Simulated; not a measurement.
Compare A (`C/[C]([GeH3])=C\F`) with its isomer B (`[F][GeH]1[CH2]C[CH2]1`).

Program: an electronic-structure code. Geometries: PBE0-D4/def2-TZVP. ΔE: electronic, gas phase. CCSD(T)/CBS is the MP2 limit (def2-TZVPP, def2-QZVPP) plus CCSD(T) − MP2 in def2-TZVPP, frozen cores. Functionals use def2-TZVPP. B3LYP here is the variant with VWN-RPA as its local correlation; programs differ in this. For Ge outer-core shells are correlated without core-valence functions, which leaves a few kJ/mol of doubt a bond. Scalar relativity is left out up to krypton.

(1) Which is lower in electronic energy at CCSD(T)/CBS, and by how much? (An estimate is asked.)

(2) Give E(B) − E(A) in kJ/mol with B3LYP-D4, CCSD(T)/def2-TZVPP, r2SCAN-D4, MP2/def2-TZVPP, B2PLYP, CCSD/def2-TZVPP, HF/def2-TZVPP. (An estimate is asked.)

Largest T1 diagnostic: 0.012.

Answers

(1) The calculation gave: B, by 149.2 kJ/mol.

(2) Computed: B3LYP-D4 -129.0, CCSD(T)/def2-TZVPP -144.6, r2SCAN-D4 -140.3, MP2/def2-TZVPP -161.3, B2PLYP -139.7, CCSD/def2-TZVPP -145.6, HF/def2-TZVPP -126.9. None reverses the order clearly.

In def2-TZVPP, CCSD(T) changes the Hartree–Fock value by −17.7 kJ/mol (the triples alone add +1.0 kJ/mol) and MP2 changes it by −34.4 kJ/mol. From PBE to PBE0 (25 % exact exchange), in def2-TZVPP and without D4, E(B) − E(A) moves by −9.6 kJ/mol.

Wall-clock times of runs on species here (12 atoms): PBE0-D4/def2-TZVPP single point (2 runs), 4 s each; r2SCAN-D4/def2-TZVPP single point (2 runs), 6.5 s each; MP2/def2-QZVPP single point (2 runs), 34 to 36 s each; CCSD(T)/def2-TZVPP single point (2 runs), 6 to 6.5 min each. They ran on 4 threads of Arm Neoverse V1. The hosts were shared, and the program was a development build.
